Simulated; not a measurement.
Exchange energies: the exact (Fock) value of the Kohn-Sham orbitals and density-functional approximations, as 100 (|E| - |E exact|)/|E exact|, negative where the magnitude is too small. Species: Au [Xe] 4f14 5d10 6s1; Cl2+ [Ne] 3s2 3p3. All-electron calculation, non-relativistic Kohn-Sham, exchange-only B88, spin-polarised, spherical densities, point nucleus. Program: a radial shooting solver on a logarithmic mesh with Libxc functionals. Every spin shell is full or empty, so the densities are truly spherical. Functionals are evaluated on that one density, not self-consistently.

| functional | Au | Cl2+ |
|---|---|---|
| exact (hartree) | -338.019 | -26.8861 |
| LDA | -3.78 | -7.87 |
| PBE | -0.30 | -0.55 |
| PBEsol | -1.76 | -3.46 |
| revPBE | -0.22 | -0.14 |
| PW91 | +0.09 | -0.13 |
| PW86 | -0.34 | +0.47 |
| OPTX | +1.92 | +0.07 |
| B86b | +0.04 | +0.07 |
| G96 | +0.50 | +0.08 |
| APBE | +0.29 | +0.57 |
| TPSS | -0.38 | +0.19 |
| SCAN | +0.09 | +0.27 |
| r2SCAN | -0.15 | 0.00 |
| MS2 | -0.63 | +0.08 |
| MVS | +0.10 | -0.23 |

Run times: of two timed runs behind this, the shorter took 0.17 s of wall time and the longer 0.42 s, on one thread (processor not recorded).
